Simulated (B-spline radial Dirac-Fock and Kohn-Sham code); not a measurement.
**Relativistic shifts of the levels of Sg⁹²⁺**

System: seaborgium as Sg⁹²⁺ in the configuration [Ne] 3s2 3p2 (predicted ground configuration).

Both columns are ΔSCF binding energies of the configuration average from a radial atomic solver: non-relativistic Hartree-Fock with a point nucleus, and Dirac-Fock with a finite nucleus and the Coulomb interaction alone, averaged over the two j levels with weights 2j+1.

```tsv
shell	Hartree-Fock (eV)	Dirac-Fock (eV)	shift (eV)	shift (%)
1s	144940.3	175983.5	+31043.13	+21.42
2s	33265.5	42527.8	+9262.34	+27.84
2p	32665.2	36180.0	+3514.76	+10.76
3s	14052.7	16966.0	+2913.35	+20.73
3p	13851.7	15169.6	+1317.90	+9.51
```

Relativity binds 1s, 2s, 2p, 3s, 3p more strongly, among those listed most of all 2s in relative terms.

Values without a named source are computed, but for edge energies of neutral atoms, which are taken from tables.
